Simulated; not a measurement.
One change: `N#CC(F)F` becomes `FC(F)I`.

PBE0-D4/def2-TZVP geometries, multiplicity 1.

Elements past krypton have def2 core potentials.

```
                                                                                  property  `N#CC(F)F`
                                        size of the dipole moment (ωB97M-V/def2-TZVPP) / D        2.47
                                                        LUMO energy (PBE0/def2-TZVPP) / eV       -0.68
                                                       HOMO–LUMO gap (PBE/def2-TZVPP) / eV        7.31
ideal-gas entropy at 298 K and 1 bar (rigid rotor, harmonic PBE0-D4/def2-TZVP) / J/(mol·K)         293
                                                   HOMO–LUMO gap (ωB97M-V/def2-TZVPP) / eV       14.67
                                                       HOMO energy (B3LYP/def2-TZVPP) / eV      -10.45
```

(1) What does the change do to each property? (An estimate is asked.)

Answers

(1) The program gave:
| property | `FC(F)I` | shift |
| --- | --- | --- |
| size of the dipole moment (ωB97M-V/def2-TZVPP) / D | 1.28 | -1.19 |
| LUMO energy (PBE0/def2-TZVPP) / eV | -1.41 | -0.73 |
| HOMO–LUMO gap (PBE/def2-TZVPP) / eV | 4.46 | -2.85 |
| ideal-gas entropy at 298 K and 1 bar (rigid rotor, harmonic PBE0-D4/def2-TZVP) / J/(mol·K) | 302 | 9 |
| HOMO–LUMO gap (ωB97M-V/def2-TZVPP) / eV | 10.76 | -3.91 |
| HOMO energy (B3LYP/def2-TZVPP) / eV | -7.73 | 2.72 |

With PBE0 the HOMO rises by 2.73 eV and the LUMO falls by 0.73 eV, so the gap narrows by about 3.46 eV. PBE moves the HOMO by 2.35 eV and ωB97M-V by 2.90 eV. The zero-point energy changes by -23.1 kJ/mol with -3 modes. Dipoles are sizes alone; their direction can turn.

B3LYP here is the variant with VWN-RPA as its local correlation; programs differ in this.

Spin–orbit coupling is left out; it splits and shifts lone-pair levels of the heavy atoms by tenths of an eV.

Positive LUMOs are unbound, so they and the gaps depend on the basis.

Wall times of runs on species here (5 to 6 atoms): PBE0-D4/def2-TZVPP single point (2 runs), 0.85 to 1.7 s each; B97M-V/def2-TZVPP single point (2 runs), 1.9 to 4.2 s each; wB97M-V/def2-TZVPP single point (2 runs), 2.4 to 5.5 s each; PBE0-D4/def2-TZVP relaxation (2 runs), 8 to 15 s each; PBE0-D4/def2-TZVP vibrational analysis (2 runs), 26 to 48 s each. They ran on 2 to 4 threads of Intel Xeon Platinum 8488C (where recorded). Some hosts were shared with other jobs. The program was a development build.
